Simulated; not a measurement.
`[CH3][Sn]([F])([F])[SH]` + HBr → `[CH3][Sn]([F])([F])[Br]` + H₂S at 400 K and 1 bar (ligand exchange at the Sn–S bond).

Calculated with an electronic-structure code (gas phase, PBE0-D4/def2-TZVP geometries, no zero-point term in ΔE). CCSD(T)/CBS is the MP2 limit (def2-TZVPP, def2-QZVPP) plus CCSD(T) − MP2 in def2-TZVPP, frozen cores. This one scheme is used for every species. def2 core potentials past Kr. For Br, Sn outer-core shells are correlated without core-valence functions, which leaves a few kJ/mol of doubt a bond. Scalar relativity is left out up to krypton. One conformer a species, not always the lowest.

```tsv
species	CCSD(T)/CBS energy (Eh)	H − E (kJ/mol)	S (J/(mol·K))
`[CH3][Sn]([F])([F])[SH]`	-851.95646	167.7	443.4
HBr	-2573.91920	27.6	207.2
`[CH3][Sn]([F])([F])[Br]`	-3026.91793	143.2	429.8
H₂S	-398.97279	53.4	215.9
```

H − E and S are ideal-gas, rigid-rotor, harmonic terms from PBE0-D4/def2-TZVP, for one conformer and one mirror image of each species. 1 Eh = 2625.50 kJ/mol, R = 8.31446 J/(mol·K).

Problem. By hand: ΔE, ΔH, ΔS and ΔG.

Solution. ΔE = (-3026.91793) + (-398.97279) − (-851.95646) − (-2573.91920) = -0.01506 Eh = -39.5 kJ/mol. Δ(H − E) = 143.2 + 53.4 − 167.7 − 27.6 = 1.3, so ΔH = -38.2 kJ/mol. ΔS = 429.8 + 215.9 − 443.4 − 207.2 = -4.9 J/(mol·K). ΔG = -38.2 − 400 × (-4.9)/1000 = -36.2 kJ/mol.

Problem. By hand: the equilibrium constant, and the temperature at which ΔG would vanish if ΔH and ΔS stayed fixed.

Solution. log₁₀ K = −ΔG/(RT ln 10) = 4.7. ΔG = 0 at ΔH/ΔS = 7796 K, far beyond where these terms or the molecules hold.

The number of gas molecules stays the same, so ΔS is small and ΔH decides. A doubt of 5 kJ/mol in ΔE shifts log₁₀ K by 0.7 here. Other conformers and mirror images would add mixing entropy, several J/(mol·K) or more a flexible species. Modes under 60 cm⁻¹, often nearly free rotors, make the harmonic entropy too high. These are equilibria of isolated gas molecules and say nothing of rates. Largest T1 diagnostic: 0.013 (customary marks: 0.02 for closed shells, 0.045 for open ones).

Wall-clock times of runs on species here (2 to 9 atoms): PBE0-D4/def2-TZVPP single point (4 runs), 0.25 to 3.4 s each on 2 to 4 threads; CCSD(T)/def2-QZVPP single point (2 runs), 6.5 to 8 s each on 2 threads; PBE0-D4/def2-TZVP relaxation (4 runs), 0.6 s to 3.1 min each on 2 to 4 threads; MP2/def2-QZVPP single point (2 runs), 19 to 22 s each on 4 threads; PBE0-D4/def2-TZVP vibrational analysis (4 runs), 2.9 s to 2.6 min each on 2 to 4 threads; CCSD(T)/def2-TZVPP single point (4 runs), 0.3 s to 5.5 min each on 2 to 4 threads. They ran on AMD EPYC 7R13 or Arm Neoverse V2 (where recorded). Some hosts were shared, so the times are rough. The program was a development build.
